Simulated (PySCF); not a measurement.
Positional isomers: norbornane mercapto+boryl. Isolated molecules, 0 K electronic values unless said otherwise. One relaxed conformer stands for each flexible species; it need not be the lowest. Strings in code marks are SMILES.

The T1 excitation (TDA) from two functionals at the same geometries (PBE0-D3(BJ)/def2-SVP), both in PySCF: PBE-D3(BJ)/def2-TZVP and PBE0-D3(BJ)/def2-TZVP. Excitations are Tamm–Dancoff values on a coarser integration grid. The basis has no diffuse functions, so Rydberg states are missing or too high.

```csv
species,PBE0-D3(BJ)/def2-TZVP (eV)
`B[C@@]12CC[C@@H](C1)[C@@H](S)C2`,4.50
`B[C@]12CC[C@H](CC1)[C@@H]2S`,4.28
`B[C@]12CC[C@](S)(CC1)C2`,4.36
`B[C@@H]1[C@@H]2CC[C@@H](C2)[C@H]1S`,4.20
`B[C@@H]1[C@H]2CC[C@]1(S)CC2`,4.14
`B[C@H]1[C@@H]2[C@@H](C[C@H]1CC2)S`,4.34
`B[C@@H]1C[C@@]2(S)CC[C@@H]1C2`,4.44
`B[C@@H]1C[C@@H]2C[C@H]1C[C@@H]2S`,4.66
`B[C@@H]1C[C@H]2CC[C@]1(S)C2`,4.21
`B[C@@H]1C[C@@H]2CC[C@H]1[C@@H]2S`,4.59
```

### Question
What does PBE-D3(BJ)/def2-TZVP give for each?

### Answer

- `B[C@@]12CC[C@@H](C1)[C@@H](S)C2`: 3.09
- `B[C@]12CC[C@H](CC1)[C@@H]2S`: 3.17
- `B[C@]12CC[C@](S)(CC1)C2`: 3.04
- `B[C@@H]1[C@@H]2CC[C@@H](C2)[C@H]1S`: 3.06
- `B[C@@H]1[C@H]2CC[C@]1(S)CC2`: 2.98
- `B[C@H]1[C@@H]2[C@@H](C[C@H]1CC2)S`: 2.97
- `B[C@@H]1C[C@@]2(S)CC[C@@H]1C2`: 3.03
- `B[C@@H]1C[C@@H]2C[C@H]1C[C@@H]2S`: 3.22
- `B[C@@H]1C[C@H]2CC[C@]1(S)C2`: 3.10
- `B[C@@H]1C[C@@H]2CC[C@H]1[C@@H]2S`: 3.34
Over these rows, drawn at random from the members with no instability flagged (it was tested for open shells, ions and some series alone), PBE minus PBE0-D3(BJ): mean -1.27 eV, from -1.44 eV to -1.11 eV.
